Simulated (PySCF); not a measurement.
The aim was a calculation of H$_{3}$BeFOSi (SMILES [F][Be][O][SiH3]), singlet, at a GFN2-xTB geometry (such geometries of metal compounds can be far from the true shape) with BLYP/6-31G, TDA in PySCF.

The PySCF input:
```python
from pyscf import gto, scf, dft, tdscf

mol = gto.M(
    atom='''
Be    0.607897    0.199153    1.187850
F     1.368338    0.427130    2.316873
O    -0.049722   -0.037683   -0.018912
Si   -0.810153   -0.246512   -1.434417
H    -2.224635   -0.422597   -1.105635
H    -0.225601   -1.434675   -2.056561
H    -0.556474    0.969135   -2.207914
''',
    basis='6-31g',
    charge=0,
    spin=0,
    verbose=4,
)

mf = dft.RKS(mol)
mf.xc = 'blyp'
mf.kernel()
td = mf.TDA()
td.nstates = 5
td.max_cycle = 1
td.kernel()
td.analyze()
```

It wrote (shortened):

```
TD-SCF states [0, 1, 2, 3, 4] not converged.
Excitation energies (eV)
[6.6090605  6.62938379 7.9849263  8.07671264 8.40922215]

** Singlet excitation energies and oscillator strengths **
Excited State   1:      6.60906 eV    187.60 nm  f=0.0055
      18 -> 20       -0.34694
      19 -> 20       -0.61594
Excited State   2:      6.62938 eV    187.02 nm  f=0.0058
      18 -> 20       -0.61594
      19 -> 20        0.34698
Excited State   3:      7.98493 eV    155.27 nm  f=0.0717
      18 -> 21        0.46130
      19 -> 21        0.53007
Excited State   4:      8.07671 eV    153.51 nm  f=0.0863
      16 -> 20       -0.11169
      18 -> 21       -0.52590
      19 -> 21        0.45649
Excited State   5:      8.40922 eV    147.44 nm  f=0.0053
      16 -> 20       -0.20481
      17 -> 20       -0.67217

** Transition electric dipole moments (AU) **
state          X           Y           Z        Dip. S.      Osc.
  1         0.0073      0.1622     -0.0877      0.0340      0.0055
  2        -0.0728      0.0935      0.1468      0.0356      0.0058
  3         0.0058      0.5822     -0.1661      0.3666      0.0717
  4         0.2743     -0.1853     -0.5715      0.4363      0.0863
  5        -0.0088      0.1563     -0.0367      0.0259      0.0053

** Transition velocity dipole moments (imaginary part, AU) **
state          X           Y           Z        Dip. S.      Osc.
  1         0.0165      0.0827     -0.0329      0.0082      0.0225
  2        -0.0615      0.0384      0.0480      0.0076      0.0207
  3        -0.0003      0.1170     -0.0328      0.0148      0.0335
  4         0.0467     -0.0403     -0.1258      0.0196      0.0441
  5        -0.0025      0.0497     -0.0111      0.0026      0.0056

** Transition magnetic dipole moments (imaginary part, AU) **
state          X           Y           Z
  1         0.4408     -0.2190     -0.2118
  2         0.1467      0.5315     -0.1437
  3        -0.7275      0.1083      0.3444
  4         0.0896      0.6099     -0.1275
  5         0.9956     -0.0624     -0.5500
```

Task: What went wrong, and how is it mended?

Result: td.max_cycle is too small. The run doesn't converge: `TD-SCF states [0, 1, 2, 3, 4] not converged.`. Mend: leave the default.
```diff
 td.nstates = 5
-td.max_cycle = 1
 td.kernel()
```
In the mended run the five excitation energies converge to 6.59, 6.60, 7.88, 7.90 and 8.38 eV. The ground-state SCF converges in both runs, to the same -481.14582 Eh.
